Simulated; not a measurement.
Values are calculated unless marked as measured or tabulated.
Problem. Valence configurations of the lawrencium ion Lr3+ (all share [Rn]). Level of theory: Dirac Kohn-Sham, PBE, spin-unpolarised, spherical densities, point nucleus; open shells fill j = l - 1/2 first (a radial shooting solver on a logarithmic mesh with Libxc functionals). Order these by energy: 5f13 6d1; 5f14; 5f13 7p1; 5f13 7s1; 5f12 7s2; 5f12.5 7s0.5 7p1; 5f13.5 7s0.5; 5f13.5 6d0.5; 5f12 6d2.

Solution. From the lowest, in eV above it: 5f14 0.000; 5f13.5 7s0.5 5.818; 5f13.5 6d0.5 6.194; 5f13 7s1 12.920; 5f13 6d1 13.201; 5f13 7p1 19.041; 5f12.5 7s0.5 7p1 27.693; 5f12 6d2 29.746; 5f12 7s2 31.170. NIST lists [Rn] 5f14 as the ground configuration; this level of theory agrees among the configurations tried. The energies are those of spherical spin-averaged densities, not of single terms.

Timing: 9 timed runs behind this took 0.18 to 0.22 s of wall time each (median 0.19 s), on one thread (processor not recorded).
